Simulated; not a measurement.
Species: GaOBrH2, charge 0, singlet. GaOBrH2 (SMILES [OH][GaH][Br]).
B3LYP-D3(BJ)/def2-TZVP minimum from the program:
```xyz
5

Ga    -0.3039    -0.9177     0.0053
H     -1.4254    -1.6693    -0.7602
Br     0.1093     1.3149    -0.2955
O      0.7973    -1.6629     1.1991
H      0.6427    -2.6025     1.3428
```
Charge 0, spin multiplicity 1.

Total energies in cc-pVDZ, 18 correlated electrons, 29 frozen orbitals. Radicals and triplets start from unrestricted determinants; spin-orbit coupling is neglected. Cores are frozen in correlated methods (noble-gas shells, and filled d and f shells in the p block). No relativity. Spin-orbit terms, left out, reach several kcal/mol for Br and I, and more for heavier atoms.

| method | program | energy (Eh) | minus CCSDT(Q) (mEh) |
|---|---|---|---|
| HF | unnamed code | -4571.71754 | 401.13 |
| MP2 | unnamed code | -4572.08590 | 32.77 |
| CCSD | unnamed code | -4572.10847 | 10.21 |
| CCSD(T) | unnamed code | -4572.11689 | 1.78 |
| CCSDT(Q) | unnamed code | -4572.11868 | 0.00 |

Rough core times of the program's runs on a shared machine: CCSD(T) under 20 s, CCSDT(Q) 80 s.
